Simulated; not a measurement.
Reactions of `C[N](C)[Y]([NH2])[F]`.

Computed with an electronic-structure code on PBE0-D4/def2-TZVP structures; ΔE is electronic, products minus reactants. CCSD(T)/CBS adds triple-zeta CCSD(T) − MP2 to the extrapolated MP2 energy (def2 sets, frozen cores). This one scheme is used for every species. Elements past krypton have def2 core potentials. For Ga, Y outer-core shells are correlated without core-valence functions, which leaves a few kJ/mol of doubt a bond. Scalar relativity is left out up to krypton. Each species was taken in one conformer, which may not be the lowest.

| reaction | CCSD/CBS(def2) (kcal/mol) | CCSD(T)/CBS(def2) (kcal/mol) |
| --- | --- | --- |
| `C[N](C)[Y]([NH2])[F]` + H–F → `[NH2][Y]([F])[F]` + `CNC` | -32.8 | -31.7 |
| `C[N](C)[Y]([NH2])[F]` + CH₄ → `[CH3][Y]([NH2])[F]` + `CNC` | 28.9 | 29.8 |
| `C[N](C)[Y]([NH2])[F]` + H₂O → `[NH2][Y]([OH])[F]` + `CNC` | -19.6 | -18.6 |
| `C[N](C)[Y]([NH2])[F]` + NH₃ → `[NH2][Y]([NH2])[F]` + `CNC` | -1.0 | -0.1 |
| `C[N](C)[Y]([NH2])[F]` + HCl → `[NH2][Y]([F])[Cl]` + `CNC` | -35.1 | -33.8 |
| `C[N](C)[Y]([NH2])[F]` + `[NH2][Ga]([F])[SH]` → `[NH2][Y]([F])[F]` + `C[N](C)[Ga]([NH2])[SH]` | -20.7 | -20.7 |

Largest T1 diagnostic: 0.014, for `[NH2][Y]([F])[F]`.

Wall times of runs on species here: PBE0-D4/def2-TZVP vibrational analysis (11 runs), 0.8 s to 2.1 min each. They ran on 2 to 4 threads of AMD EPYC 7R13 or Arm Neoverse V1 (where recorded). Some shared hosts; development build.
